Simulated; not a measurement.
`FC[CH](Cl)[GeH3]`, relaxed with RKS PBE-D4/def2-SVP from a rough embedded geometry. The force threshold is 0.03 eV/Å; the program also tests the step.

Total charge 0; spin multiplicity 1.

Start:

```xyz
11

F     0.643    2.094    1.488
C     0.316    1.311    0.332
C     0.001   -0.164    0.714
Cl    1.482   -0.840    1.435
Ge   -0.443   -1.170   -0.882
H     1.181    1.357   -0.374
H    -0.550    1.784   -0.188
H    -0.817   -0.146    1.382
H    -1.739   -0.495   -1.557
H     0.714   -1.117   -1.880
H    -0.788   -2.612   -0.470
```

```
step  energy (eV)  largest force (eV/Å)  largest move (Å)
   1  -73895.0337                 3.065             0.000
   2  -73895.2303                 0.808             0.077
   3  -73895.2593                 0.162             0.036
   4  -73895.2622                 0.066             0.020
   5  -73895.2624                 0.020             0.022
```

End:

```xyz
11

F     0.578    2.088    1.487
C     0.340    1.347    0.345
C     0.032   -0.096    0.676
Cl    1.468   -0.905    1.439
Ge   -0.487   -1.171   -0.919
H     1.230    1.414   -0.320
H    -0.537    1.784   -0.189
H    -0.782   -0.138    1.427
H    -1.753   -0.557   -1.579
H     0.691   -1.155   -1.922
H    -0.779   -2.611   -0.444
```

Run time 14 s (2 threads of an AMD EPYC 7R13 on a shared host); peak host memory 0.23 GiB.
